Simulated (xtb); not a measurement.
Here is a job for xtb.
```
$ xtb mol.xyz --gfn 2 --chrg -1 --opt vtight --json

# file mol.xyz
6

C      0.03798774     0.14635617     0.24711209
C     -0.00125035     0.14852830     1.50122094
C     -0.07474719     0.17936391    -1.14102781
H      0.03403095     0.15021337     2.56305982
H      0.88462436    -0.41026723    -1.55202094
H     -0.91438470    -0.30103081    -1.57046731
```

**Question.** Estimate the total energy at the end of the optimisation that xtb 6.7.1 with GFN2-xTB returns for this input.

**Answer.** -7.9800 Eh

**Question.** Estimate the HOMO-LUMO gap that GFN2-xTB returns for this input.

**Answer.** 4.26 eV
